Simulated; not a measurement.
The numbers below are computed, except where a source is named.
All-electron atom: Np IV in [Rn] 5f3.5 7s0.5 (fractional occupations, a model configuration). Level of theory: scalar-relativistic Kohn-Sham, r2SCAN, spin-polarised, spherical densities, finite nucleus; open shells are filled with parallel spins first (spin-orbit coupling, left out, can overturn this in heavy ions); meta-GGA in the generalised Kohn-Sham scheme; Fermi nuclear charge, rms radius 5.7436 fm (a radial shooting solver on a logarithmic mesh with Libxc functionals).

Unscreened Slater integrals over Kohn-Sham orbitals (cm^-1). They are taken over the spin-up orbitals.

integral    value
F0(7s,7s)   61661
F0(7s,5f)   76614
G3(7s,5f)  5741.0
F0(7s,6p)   73802
G1(7s,6p)  8142.3
F0(7s,6s)   75810
G0(7s,6s)  3813.1
F0(5f,5f)  152910
F2(5f,5f)   76071
F4(5f,5f)   49522
F6(5f,5f)   36280
F0(5f,6p)  127300
F2(5f,6p)   58580
G2(5f,6p)   40479
G4(5f,6p)   29797
F0(5f,6s)  143750
G3(5f,6s)   47191
F0(6p,6p)  114870
F2(6p,6p)   63063
F0(6p,6s)  124530
G1(6p,6s)   78397
F0(6s,6s)  138500

Derived for the open shells (J is the average intra-shell exchange parameter used in DFT+U). 5f: F4/F2 = 0.651, F6/F2 = 0.477, J = (286 F2 + 195 F4 + 250 F6)/6435 = 6291 cm^-1.

The run behind this took 0.4 s of wall time on one thread of Arm Neoverse N1. The host was shared with other jobs, which can slow a run.
